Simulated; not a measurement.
Species: ortho-P2B10H10 (charge 0, multiplicity 1).

Computed with PBE0-D3(BJ)/def2-SVP run with an electronic-structure code. No frequencies were computed at this level.

Input:
```yaml
crystal:
  periodic: [false, false, false]
  atoms:
    - { symbol: P, position_ang: [-1.040494, 1.791395, 0.946584] }
    - { symbol: P, position_ang: [0.664943, 2.116764, -0.514688] }
    - { symbol: B, position_ang: [-0.551355, -1.354434, 0.437827] }
    - { symbol: B, position_ang: [1.014013, -0.713654, 1.024431] }
    - { symbol: B, position_ang: [-1.082692, 1.076366, -1.02393] }
    - { symbol: B, position_ang: [0.881927, 1.013363, 1.254917] }
    - { symbol: B, position_ang: [-0.515262, -0.061025, 1.644918] }
    - { symbol: B, position_ang: [0.787101, -1.099042, -0.709002] }
    - { symbol: B, position_ang: [-0.882686, -0.652733, -1.175464] }
    - { symbol: B, position_ang: [0.483251, 0.394486, -1.608] }
    - { symbol: B, position_ang: [1.671925, 0.356346, -0.229261] }
    - { symbol: B, position_ang: [-1.703961, -0.0228, 0.266168] }
    - { symbol: H, position_ang: [-0.925732, -2.432041, 0.730676] }
    - { symbol: H, position_ang: [1.728995, -1.339837, 1.719504] }
    - { symbol: H, position_ang: [-1.787797, 1.743174, -1.698345] }
    - { symbol: H, position_ang: [1.462836, 1.638907, 2.072145] }
    - { symbol: H, position_ang: [-0.866437, -0.189809, 2.76408] }
    - { symbol: H, position_ang: [1.351291, -1.997612, -1.220301] }
    - { symbol: H, position_ang: [-1.481435, -1.236728, -2.004299] }
    - { symbol: H, position_ang: [0.828991, 0.579375, -2.720991] }
    - { symbol: H, position_ang: [2.828407, 0.515232, -0.40182] }
    - { symbol: H, position_ang: [-2.865827, -0.125592, 0.44495] }
basis:
  gaussian: { orbitals: def2-svp }
hamiltonian:
  xc: pbe0
  dispersion: d3bj
relax:
  max_steps: 150
```

Output:

```
Functional definition: PBE0
2508 factors; integrals over basis functions are off by at most 3.7e-4 eV
mean field evaluation 1: about -25464.2251 eV, gradient 7.6e1 eV
mean field evaluation 2: about -25317.0809 eV, gradient 2.3e2 eV
mean field evaluation 4: about -25480.8561 eV, gradient 2.1e1 eV
mean field evaluation 8: about -25482.2986 eV, gradient 7.9e-1 eV
mean field evaluation 16: about -25482.3005 eV, gradient 1.6e-4 eV
mean field -25482.30046413 eV, -936.4572695333 hartree, gradient 3.0e-5 eV, S^2 0.000000; 0 other end points of the search recorded, 0 dependent functions left out
reference -25482.30050062 eV, -936.4572708742 hartree; 45, 45 occupied and 181, 181 virtual orbitals, 2508 factors
relax step   1: F+E_penalty+E_count = -25483.32809061 eV  Δ(F+E_penalty+E_count) = +0.000e0 eV  max|allowed force component| = 8.866e-1 eV/Å  Δτ_max = 0.0000 Å  (30 SCF iters, accepted)
these checks for a lower state are left out or cut short: starts, cluster_reference, orbital_swaps, neighbouring_geometries, increment
2508 factors; integrals over basis functions are off by at most 3.8e-4 eV
mean field -25482.41108383 eV, -936.4613347323 hartree, gradient 1.5e-5 eV, S^2 0.000000; 0 other end points of the search recorded, 0 dependent functions left out
reference -25482.41112066 eV, -936.4613360856 hartree; 45, 45 occupied and 181, 181 virtual orbitals, 2508 factors
relax step   2: F+E_penalty+E_count = -25483.43682755 eV  Δ(F+E_penalty+E_count) = -1.087e-1 eV  max|allowed force component| = 3.015e-1 eV/Å  Δτ_max = 0.0367 Å  (32 SCF iters, accepted)
these checks for a lower state are left out or cut short: starts, cluster_reference, orbital_swaps, neighbouring_geometries, increment
2508 factors; integrals over basis functions are off by at most 3.8e-4 eV
mean field evaluation 32: about -25482.4245 eV, gradient 1.4e-5 eV
mean field -25482.42451030 eV, -936.4618281458 hartree, gradient 1.4e-5 eV, S^2 0.000000; 0 other end points of the search recorded, 0 dependent functions left out
reference -25482.42454725 eV, -936.4618295038 hartree; 45, 45 occupied and 181, 181 virtual orbitals, 2508 factors
relax step   3: F+E_penalty+E_count = -25483.44974107 eV  Δ(F+E_penalty+E_count) = -1.291e-2 eV  max|allowed force component| = 8.010e-2 eV/Å  Δτ_max = 0.0181 Å  (32 SCF iters, accepted)
these checks for a lower state are left out or cut short: starts, cluster_reference, orbital_swaps, neighbouring_geometries, increment
2508 factors; integrals over basis functions are off by at most 3.9e-4 eV
mean field -25482.42582299 eV, -936.4618763865 hartree, gradient 1.4e-5 eV, S^2 0.000000; 0 other end points of the search recorded, 0 dependent functions left out
reference -25482.42585995 eV, -936.4618777444 hartree; 45, 45 occupied and 181, 181 virtual orbitals, 2508 factors
relax step   4: F+E_penalty+E_count = -25483.45116410 eV  Δ(F+E_penalty+E_count) = -1.423e-3 eV  max|allowed force component| = 2.002e-2 eV/Å  Δτ_max = 0.0053 Å  (33 SCF iters, accepted)
these checks for a lower state are left out or cut short: starts, cluster_reference, orbital_swaps, neighbouring_geometries, increment
2508 factors; integrals over basis functions are off by at most 3.9e-4 eV
mean field -25482.42582906 eV, -936.4618766095 hartree, gradient 1.0e-5 eV, S^2 0.000000; 0 other end points of the search recorded, 0 dependent functions left out
reference -25482.42586601 eV, -936.4618779673 hartree; 45, 45 occupied and 181, 181 virtual orbitals, 2508 factors
relax step   5: F+E_penalty+E_count = -25483.45117736 eV  Δ(F+E_penalty+E_count) = -1.326e-5 eV  max|allowed force component| = 2.434e-2 eV/Å  Δτ_max = 0.0036 Å  (26 SCF iters, accepted)
these checks for a lower state are left out or cut short: starts, cluster_reference, orbital_swaps, neighbouring_geometries, increment
2508 factors; integrals over basis functions are off by at most 3.9e-4 eV
mean field -25482.42589133 eV, -936.4618788979 hartree, gradient 9.9e-6 eV, S^2 0.000000; 0 other end points of the search recorded, 0 dependent functions left out
reference -25482.42592828 eV, -936.4618802556 hartree; 45, 45 occupied and 181, 181 virtual orbitals, 2508 factors
relax step   6: F+E_penalty+E_count = -25483.45133038 eV  Δ(F+E_penalty+E_count) = -1.530e-4 eV  max|allowed force component| = 1.059e-3 eV/Å  Δτ_max = 0.0022 Å  (26 SCF iters, accepted)
2508 factors; integrals over basis functions are off by at most 3.9e-4 eV
mean field evaluation 64: about -25482.4259 eV, gradient 8.5e-2 eV
mean field -25482.42589133 eV, -936.4618788979 hartree, gradient 9.9e-6 eV, S^2 0.000000; 1 other end points of the search recorded, 0 dependent functions left out
reference -25482.42592828 eV, -936.4618802556 hartree; 45, 45 occupied and 181, 181 virtual orbitals, 2508 factors
Total energy: -25483.45136732 eV, -936.4995644453 hartree
Atom 0 at    -1.050897     1.739014     0.954155 Å, force     0.000619     0.000138    -0.000533 eV/Å
Atom 1 at     0.684862     2.070191    -0.533134 Å, force    -0.000626    -0.000097     0.000533 eV/Å
Atom 2 at    -0.548623    -1.355966     0.435457 Å, force    -0.000432     0.000513     0.000390 eV/Å
Atom 3 at     1.009490    -0.710889     1.019845 Å, force     0.000117     0.000707     0.000293 eV/Å
Atom 4 at    -1.094058     1.093570    -1.033323 Å, force    -0.000561     0.000361    -0.000576 eV/Å
Atom 5 at     0.890012     1.029867     1.268024 Å, force     0.000494     0.000328     0.000652 eV/Å
Atom 6 at    -0.514607    -0.066855     1.653445 Å, force    -0.000287     0.000112    -0.000083 eV/Å
Atom 7 at     0.784774    -1.101558    -0.707068 Å, force     0.000320     0.000659    -0.000259 eV/Å
Atom 8 at    -0.878692    -0.650265    -1.170280 Å, force    -0.000252     0.000718    -0.000133 eV/Å
Atom 9 at     0.483498     0.390595    -1.617656 Å, force     0.000265     0.000146     0.000113 eV/Å
Atom 10 at     1.681393     0.352134    -0.228203 Å, force    -0.000069     0.000156    -0.000273 eV/Å
Atom 11 at    -1.712501    -0.028394     0.263992 Å, force     0.000044     0.000107     0.000304 eV/Å
Atom 12 at    -0.939828    -2.447419     0.742516 Å, force     0.000102    -0.000378    -0.000099 eV/Å
Atom 13 at     1.744254    -1.327080     1.740153 Å, force     0.000390    -0.001059     0.000220 eV/Å
Atom 14 at    -1.809857     1.767972    -1.718535 Å, force     0.000014     0.000580     0.000147 eV/Å
Atom 15 at     1.480230     1.662336     2.097679 Å, force    -0.000126     0.000584    -0.000020 eV/Å
Atom 16 at    -0.863747    -0.184433     2.795917 Å, force     0.000183    -0.000451    -0.000697 eV/Å
Atom 17 at     1.367877    -2.007117    -1.234848 Å, force    -0.000028    -0.000401     0.000013 eV/Å
Atom 18 at    -1.499215    -1.222942    -2.021987 Å, force    -0.000189    -0.001039    -0.000454 eV/Å
Atom 19 at     0.824691     0.590886    -2.750986 Å, force    -0.000081    -0.000616     0.000578 eV/Å
Atom 20 at     2.857729     0.525612    -0.392841 Å, force    -0.000600    -0.000602    -0.000023 eV/Å
Atom 21 at    -2.896785    -0.119159     0.437772 Å, force     0.000705    -0.000467    -0.000094 eV/Å
Dipole moment:    -0.050467     0.525192     0.058047 e Å
```

Cost: very roughly 4 core-minutes.
